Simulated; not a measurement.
All-electron atom: Ho in [Xe] 4f11 6s2 (the NIST ground configuration).

Method: scalar-relativistic Kohn-Sham, r2SCAN, spin-unpolarised, spherical densities, finite nucleus; meta-GGA in the generalised Kohn-Sham scheme; Fermi nuclear charge, rms radius 5.2022 fm; computed with a radial shooting solver on a logarithmic mesh with Libxc functionals.

Energy parts (eV):
total: -343310.75
kinetic: 371239.68
electron-nucleus: -841297.24
Hartree: 134112.49
exchange-correlation: -7365.68

Orbitals (lengths in bohr, moments of r in powers of bohr; <r^-3> diverges for s and p1/2):
| orbital | occ. | eigenvalue (eV) | <r^4> | <1/r> | <r> | <r^-3> |
|---|---|---|---|---|---|---|
| 1s | 2 | -55568.33 | 9.267e-07 | 76.04 | 0.02074 | - |
| 2s | 2 | -9317.669 | 0.0001448 | 17.70 | 0.08807 | - |
| 2p | 6 | -8251.519 | 0.0001097 | 16.38 | 0.07807 | 13550 |
| 3s | 2 | -2089.658 | 0.005473 | 6.533 | 0.2295 | - |
| 3p | 6 | -1762.194 | 0.005781 | 6.106 | 0.2286 | 2911 |
| 3d | 10 | -1346.482 | 0.004570 | 5.781 | 0.2079 | 386.5 |
| 4s | 2 | -417.2973 | 0.1344 | 2.744 | 0.5191 | - |
| 4p | 6 | -309.0312 | 0.1774 | 2.515 | 0.5501 | 648.7 |
| 4d | 10 | -162.1471 | 0.2800 | 2.219 | 0.5967 | 72.49 |
| 5s | 2 | -51.9381 | 5.114 | 1.033 | 1.280 | - |
| 5p | 6 | -26.8712 | 11.02 | 0.8593 | 1.516 | 80.31 |
| 6s | 2 | -3.8719 | 592.3 | 0.3011 | 4.126 | - |
| 4f | 11 | -3.0598 | 4.394 | 1.599 | 0.8530 | 9.747 |
| 6p | 0 | -1.0194 | 1713 | 0.2279 | 5.370 | 4.241 |
| 5d | 0 | -0.8602 | 503.5 | 0.4054 | 3.407 | 2.064 |

The highest occupied level is 4f at -3.060 eV. Summed over all electrons, <r^2> = 77.22 bohr^2, which gives a Langevin (diamagnetic) susceptibility term of -61.2 x 10^-6 cm^3/mol. The electron density at the nucleus is 8.47e+05 e/bohr^3 (large components only).

Run time: the calculation behind this took 0.13 s of wall time on one thread (processor not recorded).
